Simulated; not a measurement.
**1,2-elimination**

Start structure (SiH₄O₃, closed shell), relaxed at PBE0-D4/def2-TZVP:

```xyz
8
angstrom
Si 0.3380 0.0598 -0.0213
H 1.7932 -0.1365 -0.1694
O -0.4529 -1.3744 -0.1284
H -0.2604 -1.9373 -0.8792
O -0.0490 1.1308 -1.1875
O -0.0930 0.6728 1.4298
H -0.9137 1.5428 -1.1426
H -0.3624 0.0419 2.0988
```

The step: SiH₄O₃ ([OH][SiH]([OH])[OH]) → SiH₂O₃ ([O][Si]([OH])[OH]) + H₂; bonds formed: H2–H4; bonds broken: Si1–H2, O3–H4. Computed with an electronic-structure code (basis: def2-TZVPP and def2-QZVPP); correlated methods freeze the cores. Extrapolation: Hartree–Fock as exp(−7.88 √X), correlation as X^−2.97. Energies below are by CCSD(T) at an estimated basis limit (MP2 extrapolated from triple and quadruple zeta, plus CCSD(T) − MP2 in triple zeta).

Task: What are the electronic barrier and the energy of the step, from the start structure to the end structure? (An estimate is asked for; the value comes from the calculation.)

Result: By the calculation: Barrier 257.4 kJ/mol; step energy 194.0 kJ/mol (uphill); reverse barrier, their difference, 63.4 kJ/mol. Barrier and step energy count from the start structure, the reverse barrier from the end structure.

The saddle point: One imaginary mode of 1155i cm⁻¹.
```
  pair  start (Å)  saddle (Å)  end (Å)
 H2–H4       2.82        0.94     0.75
Si1–H2       1.48        1.76     2.61
 O3–H4       0.96        1.47     2.68
```

Zero-point energy (harmonic, PBE0-D4): ZPE is 136.0 kJ/mol at the start and 124.7 kJ/mol at the saddle, so the barrier goes from 257.4 to 246.0 kJ/mol.

First-order rate constant out of the start structure at 698 K by transition-state theory, with harmonic vibrational free energies alone and no tunnelling: ΔA‡ = 255.2 kJ/mol, so k = (kB T/h) exp(−ΔA‡/kB T) ≈ 10^-6 s⁻¹ (an order of magnitude at best: rotation, the number of equivalent paths and anharmonicity are left out).

The T1 diagnostic stays at or below 0.015.

Labels in which every atom is bracketed show which atoms are joined, not bond orders.

For scale, one of the runs: CCSD(T)/def2-TZVPP, 191 basis functions, launched by `dft run in.yaml --threads 2 --pin off --events-out ev --progress --plain --max-ram 4352MiB`. The run took 48 s on 2 CPU threads of an Intel Xeon Platinum 8259CL (shared host), with 2.2 GiB of host memory at its peak.
